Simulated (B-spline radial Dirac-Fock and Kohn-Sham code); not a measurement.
# Photoemission from Pa at 15000 eV, detector at θ = 54.7°, φ = 0°

System: the Pa atom in the configuration [Rn] 5f2 6d1 7s2. Method: Dirac-Hartree-Slater photoionisation with a Latter tail; cross sections with all multipoles, angular parameters from the dipole term and its interference with E2. Computed with a radial finite-basis atomic code. Thresholds are tabulated edges, those marked * orbital energies of the model. For linearly polarised light dσ/dΩ = σ/(4π) [1 + β P₂(cos θ) + (δ + γ cos²θ) sin θ cos φ], with θ from the polarisation vector and φ the angle between the beam and the projection of the electron momentum on the plane normal to the polarisation. The dipole factor is 1 + βP₂ and the non-dipole term is the rest of the bracket. Open shells are filled statistically over j.

```csv
subshell,threshold (eV),σ (kb),β,γ,δ,dipole factor,non-dipole term,dσ/dΩ (kb/sr)
3s,5367.0,2.55,1.86,-0.13,-0.008,1.002,-0.043,0.195
3p1/2,5001.0,3.41,1.58,0.42,0.007,1.001,+0.121,0.305
3p3/2,4174.0,5.49,1.73,0.62,0.046,1.002,+0.208,0.529
3d3/2,3611.0,2.74,1.29,1.73,0.202,1.001,+0.637,0.357
3d5/2,3442.0,3.37,1.11,1.74,0.234,1.001,+0.664,0.446
4s,1387.0,0.739,1.87,-0.20,-0.008,1.002,-0.062,0.0553
4p1/2,1224.0,0.882,1.60,0.65,0.004,1.001,+0.180,0.0830
4p3/2,1007.0,1.38,1.75,0.85,0.038,1.002,+0.264,0.139
4d3/2,743.0,0.642,1.28,1.85,0.178,1.001,+0.650,0.0844
4d5/2,708.0,0.788,1.07,1.80,0.221,1.001,+0.672,0.105
4f5/2,371.0,0.0706,0.70,1.98,0.534,1.001,+0.975,0.0111
4f7/2,360.0,0.0834,0.66,1.92,0.561,1.001,+0.982,0.0132
5s,310.0,0.191,1.87,-0.20,-0.008,1.002,-0.061,0.0143
5p1/2,232.0,0.209,1.60,0.71,0.003,1.001,+0.195,0.0199
5p3/2,187.0,0.319,1.76,0.91,0.036,1.002,+0.277,0.0325
5d3/2,94.00,0.123,1.28,1.88,0.173,1.001,+0.653,0.0162
5d5/2,94.00,0.149,1.06,1.82,0.219,1.001,+0.674,0.0199
5f5/2,6.96*,0.000943,0.69,1.97,0.530,1.001,+0.969,0.000148
5f7/2,6.10*,0.00108,0.65,1.91,0.559,1.001,+0.977,0.000170
6s,49.46*,0.0394,1.87,-0.20,-0.008,1.002,-0.060,0.00295
6p1/2,32.05*,0.0368,1.60,0.72,0.002,1.001,+0.198,0.00352
6p3/2,23.24*,0.0520,1.76,0.92,0.036,1.002,+0.280,0.00530
6d3/2,4.28*,0.000911,1.27,1.88,0.172,1.001,+0.653,0.000120
6d5/2,3.73*,0.00101,1.06,1.82,0.219,1.001,+0.674,0.000134
7s,5.43*,0.00411,1.87,-0.20,-0.008,1.002,-0.060,0.000308
```
